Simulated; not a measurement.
An input meant for Cr(SH)2 (CrH₂S₂) (charge 0, quintet).

```yaml
crystal:
  periodic: [false, false, false]
  atoms:
    - {symbol: Cr, position_ang: [0.002884, 0.000973, -0.000851]}
    - {symbol: S, position_ang: [-0.069841, 0.034685, 2.252174]}
    - {symbol: H, position_ang: [1.191336, 0.517817, 2.403654]}
    - {symbol: S, position_ang: [0.068137, -0.033700, -2.254179]}
    - {symbol: H, position_ang: [-1.192516, -0.519765, -2.400798]}
basis:
  gaussian: {orbitals: "6-31G*", final_grid: {core_spheres: 1, valence_spheres: 1, degree: 1}}
magnetization: {spin_polarized: true, initial_magnetization: 4}
hamiltonian: {xc: {name: r2SCAN}}
accuracy: high
```

```sh
$ dft run in.yaml --threads 4 --pin off --events-out ev --progress --plain --max-ram 3916MiB
```

Shortened log:

```
Functional definition: r2SCAN
1476 factors; integrals over basis functions are off by at most 7.2e-9 eV
mean field evaluation 1: about -50117.2682 eV, gradient 2.3e1 eV
mean field evaluation 2: about -50110.3824 eV, gradient 4.5e1 eV
mean field evaluation 4: about -50120.2148 eV, gradient 1.1e0 eV
mean field evaluation 8: about -50122.6066 eV, gradient 1.7e2 eV
mean field evaluation 16: about -50467.2901 eV, gradient 2.1e1 eV
mean field -50518.03476621 eV, -1856.5035353042 hartree, gradient 2.3e-8 eV, S^2 6.015851; 0 other end points of the search recorded, 0 dependent functions left out
reference -50518.03478052 eV, -1856.5035358303 hartree; 31, 27 occupied and 47, 51 virtual orbitals, 1476 factors
Total energy: -50518.03478052 eV, -1856.5035358303 hartree
```

Question: What is wrong with this run?

Answer: The integration grid is far too coarse. The run converged. The result belongs to that input, not to the species as meant.

Time and hardware: the calculation behind this (5 atoms in its input) took 2.1 s on 4 threads of Arm Neoverse V1. The host was shared with other jobs. The program was a development build.
